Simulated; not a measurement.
Ne4+, configuration [He] 2s2 2p2.

Method: Dirac Kohn-Sham, PBE, spin-unpolarised, spherical densities, point nucleus; open shells fill j = l - 1/2 first; computed with a radial shooting solver on a logarithmic mesh with Libxc functionals.

Energy parts (eV):
part                     energy
total                 -3283.068
kinetic                3287.138
electron-nucleus      -7282.962
Hartree                 970.518
exchange-correlation   -257.763

Orbitals (lengths in bohr, moments of r in powers of bohr; r(max) is where P^2 peaks; r(90%) holds 90 % of the orbital's charge):
orbital  occ.  eigenvalue (eV)   <1/r>  r(90%)     <r^4>  r(max)  small-component weight
1s1/2       2        -952.3275   9.641   0.282  0.002909  0.1026                1.23e-03
2s1/2       2        -130.9568   1.913    1.19    0.8342  0.6303                1.93e-04
2p1/2       2        -109.2638   1.828    1.16    0.7727  0.5381                1.78e-04
2p3/2       0        -109.0880   1.824    1.16    0.7771  0.5391                1.78e-04
3s1/2       0         -41.4873  0.6870    3.02     35.50   1.905                5.52e-05

The highest occupied level is 2p1/2 at -109.26 eV. The density falls to 0.001 e/bohr^3 at r = 2.01 bohr. Summed over all electrons, <r^2> = 2.676 bohr^2, which gives a Langevin (diamagnetic) susceptibility term of -2.12 x 10^-6 cm^3/mol. For comparison, the ionisation energy in NIST's Atomic Spectra Database is 126.25 eV (measured). In exact Kohn-Sham theory the highest level is minus the ionisation energy, but local and semilocal functionals leave it too shallow, through self-interaction and a potential that decays too fast; potentials with the right tail come closer.

Beside tabulated values, note that spin-unpolarised runs miss the spin-polarisation part of the exchange energy of open shells.

Run time: the calculation behind this took 0.07 s of wall time on one thread (processor not recorded).
